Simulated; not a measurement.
Reactions of C$_{2}$H$_{7}$BSiZn, SMILES `[CH3][Zn][CH]1B[SiH2]1`.

Gas-phase electronic energies from the program, PBE0-D4/def2-TZVP geometries. CBS: MP2 limit from def2 TZ/QZ plus the TZ coupled-cluster correction, frozen cores. This one scheme is used for every species, atoms too. For atomizations the MP2-based limit and the directly extrapolated one differ by several kJ/mol either way, and by 10 to 25 for some Ge, Se and Sn compounds, so smaller differences from it don't rank the levels. No spin–orbit coupling; open shells (•) take unrestricted orbitals. Spin–orbit coupling would lower the free atoms: a little for B, C, Si. Bonds to Br, Zn are less sure, by a few kJ/mol each and by 10 to 20 or more in all where they break to atoms, as the def2 sets lack core-valence functions. Scalar relativity is left out up to krypton. One conformer a species, not always the lowest.

Q: Order these by ΔE at CCSD(T)/CBS, lowest first. (Best estimate.)
A. `[CH3][Zn][CH]1B[SiH2]1` + `[SiH3]S` → `[CH3][Zn][S][SiH3]` + `B1C[SiH2]1`
B. `[CH3][Zn][CH]1B[SiH2]1` + `CNC` → `[CH3][Zn][N](C)C` + `B1C[SiH2]1`
C. `[CH3][Zn][CH]1B[SiH2]1` + HBr → `[CH3][Zn][Br]` + `B1C[SiH2]1`
D. `[CH3][Zn][CH]1B[SiH2]1` → B• + 2 C• + 7 H• + Si• + Zn (atom)
E. `[CH3][Zn][CH]1B[SiH2]1` + `N=CO` → `[CH3][Zn][O]C=N` + `B1C[SiH2]1`
F. `[CH3][Zn][CH]1B[SiH2]1` + `F[Si](F)(F)S` → `[CH3][Zn][S][Si](F)(F)F` + `B1C[SiH2]1`
G. `[CH3][Zn][CH]1B[SiH2]1` + H–F → `[CH3][Zn][F]` + `B1C[SiH2]1`
H. `[CH3][Zn][CH]1B[SiH2]1` + HBr → `BrC1B[SiH2]1` + `[CH3][ZnH]`

A: C (-101.3 kJ/mol), F (-65.3 kJ/mol), A (-49.7 kJ/mol), G (-24.5 kJ/mol), E (+13.2 kJ/mol), B (+53.9 kJ/mol), H (+120.7 kJ/mol), D (+3954.8 kJ/mol).

Largest T1 diagnostic: 0.017, for Zn (atom).

Wall-clock times of runs on species here (2 to 14 atoms): PBE0-D4/def2-TZVP relaxation (16 runs), 0.76 to 96 s each on 2 to 4 threads, plus one NVIDIA H100 GPU for 2 of the runs; PBE0-D4/def2-TZVP vibrational analysis (16 runs), 1.2 s to 5.2 min each on 2 to 4 threads, plus one NVIDIA H100 GPU for 2 of the runs. They ran on various AMD EPYC, Arm Neoverse and Intel Xeon processors (where recorded). Some hosts and some GPUs were shared with other jobs. The program was a development build.
